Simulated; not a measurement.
**Energy profile**

The step: CH₃ClMgO ([CH3][O][Mg][Cl]) + H₂ → MgHCl ([MgH][Cl]) + CH₄O ([CH3][OH]) (still joined by a long Mg–O bond); bonds formed: Mg1–H6, O2–H5; bonds broken: H5–H6; bonds weakened to dative contacts: Mg1–O2 (atoms numbered as in the saddle structure below).

Mg1  (-0.972, 0.107, 1.515)
O2  (0.064, -0.012, -0.067)
C3  (0.511, 0.069, -1.394)
Cl4  (-2.849, 0.737, 2.445)
H5  (0.684, -0.485, 0.870)
H6  (0.679, -0.701, 1.901)
H7  (0.686, -0.929, -1.807)
H8  (1.440, 0.645, -1.456)
H9  (-0.243, 0.568, -2.008)
(Å)

Electronic energies by CCSD(T) at an estimated basis limit (MP2 extrapolated from triple and quadruple zeta, plus CCSD(T) − MP2 in triple zeta), on PBE0-D4/def2-TZVP structures; CH5ClMgO, singlet; no counterpoise correction. Program: an electronic-structure code. Basis: def2-TZVPP and def2-QZVPP. Cores are frozen in the correlated methods. The outer core shell of Li, Na, Mg and K is correlated. The def2 sets are not built for correlating such inner shells, so the correlated values are less sure here. Extrapolation: Hartree–Fock as exp(−7.88 √X), correlation as X^−2.97.

Question: Give the profile in eV, counted from the separated reactants. (To be estimated.)

Answer: The calculation gives:
| point | eV |
| --- | --- |
| separated: CH3ClMgO (linked as [CH3][O][Mg][Cl]; Mg1, O2, C3, Cl4, H7, H8, H9; singlet) + H2 (H5, H6; singlet) | 0.000 |
| start structure | -0.150 |
| saddle | 0.572 |
| end structure | -0.020 |
| separated: MgHCl (linked as [MgH][Cl]; Mg1, Cl4, H6; singlet) + CH4O (linked as [CH3][OH]; O2, C3, H5, H7, H8, H9; singlet) | 1.037 |

No T1 diagnostic of these runs exceeds 0.011.

For scale, one of the runs: CCSD(T)/def2-TZVPP, 206 basis functions, launched by `dft run in.yaml --threads 4 --pin off --events-out ev --progress --plain --max-ram 9574MiB`. Time: 50 s of wall clock on 4 CPU threads of an Intel Xeon Platinum 8259CL; the host was shared. Peak host memory: 3 GiB.
